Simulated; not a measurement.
Rb4+, configuration [Ar] 3d10 4s2 4p3. Method: scalar-relativistic Kohn-Sham, XLYP, spin-polarised, spherical densities, finite nucleus; open shells are filled with parallel spins first (spin-orbit coupling, left out, can overturn this in heavy ions); Fermi nuclear charge, rms radius 4.2036 fm; computed with a radial shooting solver on a logarithmic mesh with Libxc functionals.

Normalised radial functions P(r) = r R(r), r in bohr:

r	3p up	3d down	4p down
0.002031	0.0029	0.0000	0.0011
0.003055	0.0062	0.0000	0.0022
0.004557	0.0128	0.0001	0.0046
0.006853	0.0268	0.0003	0.0097
0.01022	0.0545	0.0009	0.0198
0.01537	0.1095	0.0030	0.0396
0.02293	0.2076	0.0088	0.0751
0.03421	0.3681	0.0254	0.1330
0.05145	0.5916	0.0704	0.2131
0.07676	0.7905	0.1760	0.2821
0.1154	0.7611	0.3982	0.2635
0.1722	0.2493	0.7562	0.0645
0.259	-0.7144	1.1741	-0.2846
0.3863	-1.4486	1.3846	-0.4647
0.5763	-1.3287	1.1810	-0.1476
0.8667	-0.6328	0.6714	0.5307
1.293	-0.1461	0.2309	0.9119
1.944	-0.0117	0.0372	0.6674
2.9	-0.0002	0.0022	0.2289
4.362	0.0000	0.0000	0.0257
6.507	0.0000	0.0000	0.0007

3p up: eigenvalue -277.07 eV, 1 radial node at r = 0.194 bohr, <r> = 0.518 bohr, 90 % of the charge inside 0.789 bohr. 3d down: eigenvalue -155.62 eV, 0 radial nodes, <r> = 0.522 bohr, 90 % of the charge inside 0.848 bohr. 4p down (empty): eigenvalue -58.424 eV, 2 radial nodes at r = 0.187, 0.634 bohr, <r> = 1.53 bohr, 90 % of the charge inside 2.26 bohr.

Time and hardware: the calculation behind this needed 0.32 s of wall time on one thread (processor not recorded).
